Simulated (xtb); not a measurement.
Relaxation of [I3Si]+ (intended: bonds I1–Si2, Si2–I3, Si2–I4; every atom displaced at random, sigma 0.10 A). Method: GFN2-xTB in xtb.

```bash
xtb start.xyz --gfn 2 --chrg 1 --uhf 0 --ohess vtight --cycles 600 --iterations 500
```

```xyz
4

I      1.552347    -1.786957     0.871128
Si     0.032490    -0.057103     0.336717
I      0.775797     1.196775    -1.742560
I     -2.360635     0.647286     0.534716
```

Output:

```
   -------------------------------------------------
          |                Calculation Setup                |
           -------------------------------------------------

          program call               : xtb start.xyz --gfn 2 --chrg 1 --uhf 0 --ohess vtight --cycles 600 --iterations 500
          coordinate file            : start.xyz


           -------------------------------------------------
          |                 G F N 2 - x T B                 |
           -------------------------------------------------

        Reference                      10.1021/acs.jctc.8b01176
      * Hamiltonian:
        H0-scaling (s, p, d)           1.850000    2.230000    2.230000
        zeta-weighting                 0.500000
      * Dispersion:
        s8                             2.700000
        a1                             0.520000
        a2                             5.000000
        s9                             5.000000
      * Repulsion:
        kExp                           1.500000    1.000000
        rExp                           1.000000
      * Coulomb:
        alpha                          2.000000
        third order                    shell-resolved
        anisotropic                    true
        a3                             3.000000
        a5                             4.000000
        cn-shift                       1.200000
        cn-exp                         4.000000
        max-rad                        5.000000


          ...................................................
          :                      SETUP                      :
          :.................................................:
          :  # basis functions                  40          :
          :  # atomic orbitals                  36          :
          :  # shells                           12          :
          :  # electrons                        24          :
          :  max. iterations                   500          :
          :  Hamiltonian                  GFN2-xTB          :
          :  restarted?                      false          :
          :  GBSA solvation                  false          :
          :  PC potential                    false          :
          :  electronic temp.          300.0000000     K    :
          :  accuracy                    1.0000000          :
          :  -> integral cutoff          0.2500000E+02      :
          :  -> integral neglect         0.1000000E-07      :
          :  -> SCF convergence          0.1000000E-05 Eh   :
          :  -> wf. convergence          0.1000000E-03 e    :
          :  Broyden damping             0.4000000          :
          :  net charge                          1          :
          :  unpaired electrons                  0          :
          ...................................................

 iter      E             dE          RMSdq      gap      omega  full diag
   1    -12.3915580 -0.123916E+02  0.120E+01    3.30       0.0  T
   2    -11.7630904  0.628468E+00  0.210E+01    0.61       1.0  T
   3    -12.7847360 -0.102165E+01  0.115E+01    1.76       1.0  T
   4    -12.5416490  0.243087E+00  0.120E+01    1.09       1.0  T
   5    -12.7690275 -0.227379E+00  0.480E+00    1.71       1.0  T
   6    -12.7905219 -0.214944E-01  0.293E+00    1.77       1.0  T
   7    -12.7958112 -0.528925E-02  0.211E+00    1.85       1.0  T
   8    -12.8014913 -0.568015E-02  0.446E-01    1.93       1.0  T
   9    -12.8022158 -0.724485E-03  0.147E-01    1.96       1.0  T
  10    -12.8022250 -0.919535E-05  0.858E-02    1.97       1.0  T
  11    -12.8022272 -0.215440E-05  0.722E-02    1.97       1.0  T
  12    -12.8022066  0.205188E-04  0.809E-02    1.98       1.0  T
  13    -12.8022269 -0.202249E-04  0.541E-02    1.97       1.0  T
  14    -12.8022298 -0.296290E-05  0.253E-02    1.97       2.0  T
  15    -12.8022310 -0.114705E-05  0.141E-02    1.98       3.6  T
  16    -12.8022318 -0.778226E-06  0.273E-03    1.98      18.3  T
  17    -12.8022318 -0.644234E-08  0.152E-03    1.98      32.9  T
  18    -12.8022318 -0.684779E-08  0.572E-04    1.98      87.5  T
  19    -12.8022318 -0.107880E-08  0.126E-04    1.98     397.6  T

   *** convergence criteria satisfied after 19 iterations ***

         #    Occupation            Energy/Eh            Energy/eV
      -------------------------------------------------------------
         1        2.0000           -1.0161234             -27.6501
       ...           ...                  ...                  ...
         6        2.0000           -0.6745769             -18.3562
         7        2.0000           -0.6598799             -17.9562
         8        2.0000           -0.6492479             -17.6669
         9        2.0000           -0.6400357             -17.4163
        10        2.0000           -0.6357972             -17.3009
        11        2.0000           -0.6186760             -16.8350
        12        2.0000           -0.6134681             -16.6933 (HOMO)
[...]
        21                         -0.2590862              -7.0501
        22                         -0.2200679              -5.9884
        23                         -0.2200616              -5.9882
       ...                                ...                  ...
        36                          1.2862128              34.9996
      -------------------------------------------------------------
                  HL-Gap            0.1159461 Eh            3.1551 eV
             Fermi-level           -0.5741193 Eh          -15.6226 eV
Refinement of some symmetry elements was terminated before convergence was reached.
Some symmetry elements may remain unidentified.
Molecule has the following symmetry elements: (C3) 3*(C2) (S3) 4*(sigma)
It seems to be the D3h point group

     #   Z          covCN         q      C6AA      α(0)
     1  53 I        0.912     0.144   361.443    32.819
     2  14 Si       2.602     0.567   172.329    28.816
     3  53 I        0.912     0.144   361.442    32.819
     4  53 I        0.912     0.144   361.440    32.819

 Mol. C6AA /au·bohr⁶  :       4887.144920
 Mol. C8AA /au·bohr⁸  :     429597.741365
 Mol. α(0) /au        :        127.274087


Wiberg/Mayer (AO) data.
largest (>0.10) Wiberg bond orders for each atom

 ---------------------------------------------------------------------------
     #   Z sym  total        # sym  WBO       # sym  WBO       # sym  WBO
 ---------------------------------------------------------------------------
     1  53 I    1.601 --     2 Si   1.349     4 I    0.126     3 I    0.126
     2  14 Si   4.047 --     4 I    1.349     3 I    1.349     1 I    1.349
     3  53 I    1.601 --     2 Si   1.349     4 I    0.126     1 I    0.126
     4  53 I    1.601 --     2 Si   1.349     1 I    0.126     3 I    0.126
 ---------------------------------------------------------------------------

Topologies differ in total number of bonds
Writing topology from bond orders to xtbtopo.mol

molecular dipole:
                 x           y           z       tot (Debye)
 q only:        0.001       0.003       0.003
   full:        0.004       0.008       0.009       0.032
molecular quadrupole (traceless):
                xx          xy          yy          xz          yz          zz
 q only:        1.339      -1.580      -0.475      -1.687      -2.915      -0.864
  q+dip:        0.018      -0.022      -0.006      -0.021      -0.038      -0.012
   full:       -0.516       0.608       0.184       0.652       1.125       0.332

           -------------------------------------------------
          |                Geometry Summary                 |
           -------------------------------------------------

      molecular mass/u    :      408.7989144
   center of mass at/Å    :       -0.0004741      -0.0008630      -0.0009074
  moments of inertia/u·Å² :        0.1109682E+04   0.1109866E+04   0.2219545E+04
rotational constants/cm⁻¹ :        0.1519140E-01   0.1518889E-01   0.7595084E-02

 * 3 selected distances

     #   Z          #   Z                                           value/Å
     1  53 I        2  14 Si                                      2.4145989 (max)
     2  14 Si       3  53 I                                       2.4145217
     2  14 Si       4  53 I                                       2.4145084 (min)

 * 1 distinct bonds (by element types)

   Z      Z             #   av. dist./Å        max./Å        min./Å
  14 Si  53 I           3     2.4145430     2.4145989     2.4145084

           -------------------------------------------------
          |               Frequency Printout                |
           -------------------------------------------------
 projected vibrational frequencies (cm⁻¹)
eigval :       -0.00    -0.00    -0.00     0.00     0.00     0.00
eigval :       60.03    60.06   143.73   192.36   537.98   538.07
 reduced masses (amu)
   1:124.68   2:124.61   3:123.75   4:120.22   5:123.41   6:124.38   7:121.58   8:121.58
   9: 34.91  10:126.87  11: 40.20  12: 40.20
 IR intensities (km·mol⁻¹)
   1:  0.79   2:  0.81   3:  1.12   4:  2.37   5:  1.23   6:  0.94   7: 12.48   8: 12.42
   9: 44.37  10:  0.01  11: 65.50  12: 65.23
 Raman intensities (Ä⁴*amu⁻¹)
   1:  0.00   2:  0.00   3:  0.00   4:  0.00   5:  0.00   6:  0.00   7:  0.00   8:  0.00
   9:  0.00  10:  0.00  11:  0.00  12:  0.00
 output can be read by thermo (or use thermo option).
 writing <g98.out> molden fake output.
 recommended (thermochemical) frequency scaling factor: 1.0
           -------------------------------------------------
          |             Thermodynamic Functions             |
           -------------------------------------------------

d3h symmetry found (for desy threshold:  0.10E+00) used in thermo

          ...................................................
          :                      SETUP                      :
          :.................................................:
          :  # frequencies                           6      :
          :  # imaginary freq.                       0      :
          :  linear?                             false      :
          :  only rotor calc.                    false      :
          :  symmetry                              d3h      :
          :  rotational number                       6      :
          :  scaling factor                  1.0000000      :
          :  rotor cutoff                   50.0000000 cm⁻¹ :
          :  imag. cutoff                  -20.0000000 cm⁻¹ :
          :.................................................:

    mode    ω/cm⁻¹     T·S(HO)/kcal·mol⁻¹    T·S(FR)/kcal·mol⁻¹   T·S(vib)
   ------------------------------------------------------------------------
       1     60.03    -1.32858 ( 67.51%)    -1.00232 ( 32.49%)    -1.22259
       2     60.06    -1.32834 ( 67.55%)    -1.00220 ( 32.45%)    -1.22251
       3    143.73    -0.82099 ( 98.56%)    -0.74372 (  1.44%)    -0.81987
       4    192.36    -0.65740 ( 99.55%)    -0.65739 (  0.45%)    -0.65740
   ------------------------------------------------------------------------

   temp. (K)  partition function   enthalpy   heat capacity  entropy
                                   cal/mol     cal/K/mol   cal/K/mol   J/K/mol
 298.15  VIB   61.0                 2039.456      9.385     14.295
         ROT  0.666E+06              888.752      2.981     29.627
         INT  0.406E+08             2928.209     12.366     43.922
         TR   0.800E+28             1481.254      4.968     43.895
         TOT                        4409.4628    17.3344    87.8176   367.4289

       T/K    H(0)-H(T)+PV         H(T)/Eh          T*S/Eh         G(T)/Eh
   ------------------------------------------------------------------------
    298.15    0.702693E-02    0.105176E-01    0.417250E-01   -0.312074E-01
   ------------------------------------------------------------------------

         :::::::::::::::::::::::::::::::::::::::::::::::::::::
         ::                  THERMODYNAMIC                  ::
         :::::::::::::::::::::::::::::::::::::::::::::::::::::
         :: total free energy         -12.821005448406 Eh   ::
         ::.................................................::
         :: total energy              -12.789798094227 Eh   ::
         :: zero point energy           0.003490704714 Eh   ::
         :: G(RRHO) w/o ZPVE           -0.034698058893 Eh   ::
         :: G(RRHO) contrib.           -0.031207354179 Eh   ::
         :::::::::::::::::::::::::::::::::::::::::::::::::::::

optimized geometry written to: xtbopt.xyz


           -------------------------------------------------
          | TOTAL ENERGY              -12.789798094227 Eh   |
          | TOTAL ENTHALPY            -12.779280463329 Eh   |
          | TOTAL FREE ENERGY         -12.821005448406 Eh   |
          | GRADIENT NORM               0.000331791300 Eh/α |
          | HOMO-LUMO GAP               3.155053783773 eV   |
           -------------------------------------------------
```

xtb reports convergence, with a small residual gradient norm of 0.00033 Eh/bohr. The cation has relaxed to the planar D3h minimum, with no imaginary frequencies.
